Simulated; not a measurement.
Trial structure: C2H8GaN (intended: SMILES C[N](C)[GaH2]), flat 2D drawing with 0.05 A of noise.

```xyz
12

C      1.4392     0.7252     0.0262
N     -0.0558    -0.2120    -0.0629
C     -1.4635     0.7587    -0.0791
Ga    -0.0359    -1.7240     0.0277
H      1.9993    -0.2418     0.0598
H      0.8677     1.7666     0.0481
H      2.3866     1.2703     0.0600
H     -1.9861    -0.2637     0.0101
H     -0.8360     1.5853    -0.0256
H     -2.3312     1.2946    -0.0062
H     -1.4335    -2.4950    -0.0182
H      1.4493    -2.4643    -0.0400
```
Charge 0, spin multiplicity 1.

Method: PBE0/def2-TZVP, restricted.

After 13 energy evaluations the energy has fallen by 349.3 kcal/mol and the intended bonds are there. The end point (C2v): minimum.

Final geometry:
```xyz
12

C      1.2017     0.7212    -0.0027
N     -0.0002    -0.0725     0.0033
C     -1.1980     0.7266    -0.0322
Ga    -0.0048    -1.8935     0.0461
H      2.0874     0.0835     0.0254
H      1.2445     1.3965     0.8645
H      1.2665     1.3499    -0.9030
H     -2.0871     0.0929    -0.0256
H     -1.2589     1.4025     0.8334
H     -1.2380     1.3550    -0.9341
H     -1.4087    -2.5778     0.0461
H      1.3956    -2.5844     0.0788
```

Bonds are judged by distance (1.2 times the sum of covalent radii, 1.32 for bridging hydrogen, 1.5 where pieces are held stiffly; atoms across a flat four-ring of two O, N, S or halogen bridges, and doubly bridged s-block atoms, are not joined).

The first relaxation and Hessian took about 6 core-minutes (a rough figure).
